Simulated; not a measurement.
The numbers below are computed, except where a source is named.
Bi, 83 electrons, occupied as [Hg] 6p3. Level of theory: scalar-relativistic Kohn-Sham, B86b exchange with PBE correlation, spin-polarised, spherical densities, point nucleus; open shells are filled with parallel spins first (spin-orbit coupling, left out, can overturn this in heavy ions) (a radial shooting solver on a logarithmic mesh with Libxc functionals).

Radial electron density D(r) = 4 pi r^2 rho(r):

| r (bohr) | D(r) (e/bohr) | spin D(r) |
|---|---|---|
| 0.001533 | 23.85 | -0.000119 |
| 0.002095 | 35.62 | -0.000163 |
| 0.002839 | 50.94 | -0.000194 |
| 0.003879 | 70.21 | -0.000161 |
| 0.005299 | 90.89 | 0.0000710 |
| 0.007182 | 107.9 | 0.000774 |
| 0.009811 | 116.3 | 0.00255 |
| 0.0134 | 112.6 | 0.00626 |
| 0.01817 | 104.0 | 0.0124 |
| 0.02482 | 107.9 | 0.0201 |
| 0.0339 | 134.0 | 0.0232 |
| 0.04595 | 157.3 | 0.0135 |
| 0.06277 | 144.8 | -0.00446 |
| 0.08576 | 123.7 | 0.00236 |
| 0.1162 | 141.3 | 0.0353 |
| 0.1588 | 138.6 | 0.0207 |
| 0.2169 | 90.70 | 0.00273 |
| 0.294 | 93.10 | 0.0687 |
| 0.4016 | 92.24 | 0.0177 |
| 0.5487 | 47.74 | 0.0536 |
| 0.7436 | 28.63 | 0.202 |
| 1.016 | 21.50 | -0.0246 |
| 1.388 | 10.82 | 0.135 |
| 1.881 | 4.894 | 0.929 |
| 2.57 | 2.425 | 1.28 |
| 3.511 | 1.013 | 0.794 |
| 4.758 | 0.2776 | 0.256 |
| 6.5 | 0.04025 | 0.0395 |
| 8.88 | 0.002488 | 0.00248 |

D(r) has 4 maxima, at r = 0.0104, 0.0486, 0.135, 0.345 bohr, and minima at 0.0203, 0.0871, 0.247 bohr, inside which lie 1.88, 11.01, 30.12 electrons.

Time and hardware: the run behind this needed 0.47 s of wall time on one thread (processor not recorded).
